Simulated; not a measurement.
Calculated with an electronic-structure code (gas phase, PBE0-D4/def2-TZVP geometries, no zero-point term in ΔE). CCSD(T)/CBS adds triple-zeta CCSD(T) − MP2 to the extrapolated MP2 energy (def2 sets, frozen cores). Functionals use def2-TZVPP. B3LYP here is the variant with VWN-RPA as its local correlation; programs differ in this. One conformer a species, not always the lowest.

Reaction (isomerisation): `C[NH][AlH][O][SiH3]` → `[NH2][Al]([OH])[CH2][SiH3]`

Is it downhill or uphill in electronic energy at CCSD(T)/CBS, and by how much? (Estimate.)

Computed: Uphill: ΔE = +12.5 kJ/mol.

What do these levels give: r2SCAN-D4, B3LYP-D4, PBE0, MP2/def2-TZVPP, SCS-MP2/def2-QZVPP, CCSD/CBS(def2)? (An estimate is asked.)

The calculation gave: r2SCAN-D4 9.9, B3LYP-D4 22.6, PBE0 8.7, MP2/def2-TZVPP 12.5, SCS-MP2/def2-QZVPP 22.2, CCSD/CBS(def2) 16.6 kJ/mol.

Largest T1 diagnostic among the species: 0.011.

From PBE to PBE0 (25 % exact exchange), in def2-TZVPP and without D4, ΔE moves by +4.1 kJ/mol. In def2-TZVPP, CCSD(T) changes the Hartree–Fock value by −32.8 kJ/mol (the triples alone add −4.1 kJ/mol) and MP2 changes it by −36.8 kJ/mol.

Wall-clock times of runs on species here (13 atoms): PBE0-D4/def2-TZVPP single point (2 runs), 4 to 4.2 s each; CCSD(T)/def2-TZVPP single point (2 runs), 4.2 to 4.3 min each. They ran on 4 threads of Arm Neoverse V1. The hosts were shared, and the program was a development build.
